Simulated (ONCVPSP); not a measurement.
How hard is this La (Z = 57) ONCV potential?

* Element: lanthanum
* Generator: ONCVPSP 4.0.1
* Type: optimised norm-conserving Vanderbilt (ONCV)
* Functional: PBE
* Relativity: scalar-relativistic
* Frozen core: [Kr] 4d10
* Valence charge: 11
* Reference configuration: 5s2 5p6 5d1 6s0.5 (charge +1.5)
* Partial waves: 5s+6s: rc 2.15 bohr, ncon 3, nbas 8, qcut 4.8 1/bohr, 2 projectors; 5p: rc 2.95 bohr, ncon 4, nbas 7, qcut 5.7 1/bohr, 2 projectors, debl 1.4 Ha; 5d: rc 4.00 bohr, ncon 4, nbas 9, qcut 4 1/bohr, 2 projectors, debl 2.2 Ha; f scattering state at 0.1 Ha: rc 3.20 bohr, ncon 4, nbas 9, qcut 3.4 1/bohr, 1 projector
* Local potential: polynomial inside 1.45 bohr (lpopt 5, dvloc0 6 Ha)
* Core correction: Teter function fitted to the true core (icmod 2), fcfact 0.5

In the p channel the program set the typed energies aside and used -1.156, 0.050 Ha. In the f channel the program set the typed energies aside and used -0.494 Ha.

Q: For each optimised wave give the share of its norm inside rc, the residual kinetic energy above qcut (Ha) and the cutoffs (Ha) for errors of 10, 1, 0.1 and 0.01 mHa per electron.

A:

```
         wave  norm inside rc  residual KE  10 mHa  1 mHa  0.1 mHa  0.01 mHa
           5s           0.879      2.9e-05     6.6    8.8     10.8      29.6
           6s           0.067      2.4e-05     5.6    8.4     10.5      15.1
           5p           0.954      1.7e-08     3.7    5.1      8.5      11.2
p projector 2           0.101      2.1e-08     3.2    4.5      9.3      12.0
           5d           0.892      9.6e-08     3.7    4.9      6.0       6.7
d projector 2           0.184      1.7e-05     5.3    6.5      7.3       8.8
f projector 1           0.986      9.3e-02    28.1   34.7     45.0      73.4
```

The occupied waves need 8.8 Ha and 11 Ha for 1 and 0.1 mHa. The cutoffs count occupied waves only; projector 1 of the f channel, the hardest unoccupied one, needs 35 Ha at the loose tolerance. Note: no bound ghost flagged; GHOST(+) flagged for s at 96.3 eV.

The ONCVPSP run behind this took 5 s of wall time on one thread (processor not recorded).
